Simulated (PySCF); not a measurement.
Stepwise substitution at one centre (Ga N(CH3)2-I). All species are isolated molecules in the gas phase. One relaxed conformer stands for each flexible species; it need not be the lowest. Strings in code marks are SMILES.

Calculation: PBE0-D3(BJ)/def2-TZVP // PBE0-D3(BJ)/def2-SVP (PySCF). Excitations are Tamm–Dancoff values on a coarser integration grid. The basis has no diffuse functions, so Rydberg states are missing or too high.

```json
[
 {"species": "0 of 3 N(CH3)2 replaced by I", "T1 excitation (TDA) (eV)": "4.57", "S1 oscillator strength": "0.000"},
 {"species": "2 of 3 N(CH3)2 replaced by I (`C[N](C)[Ga]([I])[I]` (C–N–Ga–I torsion 0°))", "T1 excitation (TDA) (eV)": "3.67", "S1 oscillator strength": "(withheld)"},
 {"species": "3 of 3 N(CH3)2 replaced by I (`[I][Ga]([I])[I]`)", "T1 excitation (TDA) (eV)": "3.74", "S1 oscillator strength": "0.000"}
]
```

### Question
Some entries are withheld; supply them.

### Answer

- 2 of 3 N(CH3)2 replaced by I (`C[N](C)[Ga]([I])[I]` (C–N–Ga–I torsion 0°)), S1 oscillator strength: 0.002
